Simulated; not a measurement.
A made-up structure of CH$_{4}$B$_{2}$O, singlet:

| atom | x (Å) | y (Å) | z (Å) |
| --- | --- | --- | --- |
| C1 | -0.4086 | 0.9321 | -0.7699 |
| B2 | 0.0076 | -0.2303 | 0.1540 |
| B3 | 0.3366 | -1.5051 | 1.0123 |
| O4 | 1.0460 | -0.3242 | 1.0739 |
| H5 | -0.0688 | 1.9025 | -0.3998 |
| H6 | 1.9178 | -0.5854 | 1.4095 |
| H7 | -1.4854 | 0.9614 | -0.9437 |
| H8 | 0.5138 | -2.5071 | 1.6221 |

It is relaxed with PBE-D4/def2-SVP and then PBE0-D4/def2-TZVP. Atoms count as bonded within 1.22 times the sum of their covalent radii (H–H: 0.88 Å). The end point is not checked to be a true minimum.

Does its bonding change? (Judge from chemistry; the calculation decides.)

By the calculation: Yes. Formed: none; broken: B2–O4.

Where it ends: The first stage lowers the energy by 3.01 eV in 14 steps. It ends as CH₄B₂O ([CH2][B][BH][OH]):
| atom | x (Å) | y (Å) | z (Å) |
| --- | --- | --- | --- |
| C1 | -0.8350 | 0.9806 | -0.7126 |
| B2 | -0.0874 | 0.1262 | 0.0822 |
| B3 | 0.7149 | -0.9795 | 1.0083 |
| O4 | 1.8880 | -0.6764 | 1.6165 |
| H5 | -0.5379 | 2.0039 | -0.9235 |
| H6 | 2.2509 | -1.4062 | 2.1243 |
| H7 | -1.7697 | 0.6743 | -1.1751 |
| H8 | 0.2351 | -2.0788 | 1.1385 |

Labels in which every atom is bracketed show which atoms are joined, not bond orders.

For scale, one of the runs: PBE0-D4/def2-TZVP relaxation, 148 basis functions, launched by `dft run in.yaml --threads 2 --pin off --events-out ev --progress --plain --max-ram 4352MiB`. The run took about 12 s on 2 CPU threads of an Intel Xeon Platinum 8488C (shared host).
